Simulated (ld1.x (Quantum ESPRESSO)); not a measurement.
**Building the TM potential for osmium (PBEsol, fully relativistic).**

```json
{"Element": "Os (Z = 76)", "Generator": "ld1.x (Quantum ESPRESSO) 7.5", "Type": "norm-conserving Troullier–Martins (Kleinman–Bylander form)", "Functional": "PBEsol", "Relativity": "fully relativistic", "Frozen core": "[Kr] 4d10", "Valence charge": "30", "Reference configuration": "4f14 5s2 5p6 5d5 6s0 6p0 (charge +3)", "Partial waves": "5s (bound): rc 1.00 bohr; 5p (bound): rc 2.84 bohr; 4f (bound): rc 0.85 bohr; 5d (bound): rc 2.45 bohr", "Local potential": "the d channel", "Core correction": "Bessel-smoothed model core, default radius (core density twice the valence density)"}
```

Open shells are filled in proportion to 2j + 1 (rel_dist='average').

All-electron outer shells of the reference configuration (PBEsol, scalar-relativistic, ld1.x):

```tsv
shell	level (eV)	outermost node (bohr)	outermost maximum (bohr)
4p	-502.19	0.23	0.42
4d	-303.61	0.21	0.44
5s	-122.28	0.51	0.91
4f	-82.90	–	0.40
5p	-81.31	0.55	1.03
5d	-35.02	0.60	1.33
6s	-30.38	1.19	2.21
6p	-21.92	1.39	2.70
```

Calculated quality:

```
Ghost test          : ghost state, extra bound levels that the all-electron valence spectrum of the same l lacks: s at -246.8 eV (other channels not judged); a true bound ghost makes a file unfit for plane-wave use (spherical-Bessel basis up to 400 Ry, 20 bohr box)
Configuration tests : 5 of 7 tests not solved or not reliable; not counted: 4f14 5s2 5p6 5d6 6s2 6p0 (pseudo-atom not self-consistent, printed error -11741 eV); 4f14 5s2 5p6 5d5 6s2 6p1 (solver errors, printed error -11528 eV); 4f14 5s1 5p6 5d6 6s2 6p0 (solver errors, printed error -16.2 eV); 2 more
```

A Bessel basis up to 400 Ry misses an occupied level by 0.05 Ry, so cutoffs were not judged. Note: ghost state, extra bound levels that the all-electron valence spectrum of the same l lacks: s at -246.8 eV (other channels not judged). The potential misses its own reference levels by up to 0.8 eV.

Generation and tests took about 11 s on one core of a shared server CPU.
